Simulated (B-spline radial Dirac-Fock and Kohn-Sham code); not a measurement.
# Auger decay of the 3p3/2 hole in Th⁴⁺

System: the Th⁴⁺ ion, configuration [Xe] 4f14 5d10 6s2 6p6.

Method: a relativistic independent-particle model: LDA orbitals of the hole state, radiative multipoles to third order, Auger rates from the Coulomb interaction with a continuum orbital, Dirac-Fock energies. Computed with a radial B-spline solver. Kinetic energies are configuration averages from the vacuum level; the two-hole energies are estimated from single-hole states.

```tsv
transition	kinetic energy (eV)	width (meV)	share (%)
M3-M4N6	125.1	200	1.9
M3-M4N7	132.9	286	2.8
M3-M5N6	281.7	2640	25.6
M3-M5N7	293.0	3210	31.2
M3-M4O3	301.1	131	1.3
M3-M5O1	347.8	286	2.8
M3-M5O2	411.3	297	2.9
M3-M5O3	459.8	323	3.1
M3-M5O4	557.1	104	1.0
M3-M5O5	564.7	154	1.5
M3-N3N3	2022.2	128	1.2
M3-N3N4	2277.1	193	1.9
M3-N3N5	2317.9	250	2.4
M3-N3N6	2650.5	187	1.8
M3-N3N7	2660.8	214	2.1
M3-N6N7	3287.9	219	2.1
```

Coster-Kronig rates are the weakest part of this model and often come out 1.5 to 2.5 times too large. The listed channels hold 86 % of the non-radiative rate. Summed by principal shells, of 10.3 eV in all: MMN 61.5 %, MNN 17.8 %, MMO 14.0 %, MNO 3.8 %, MMP 2.1 %, MNP 0.5 %.
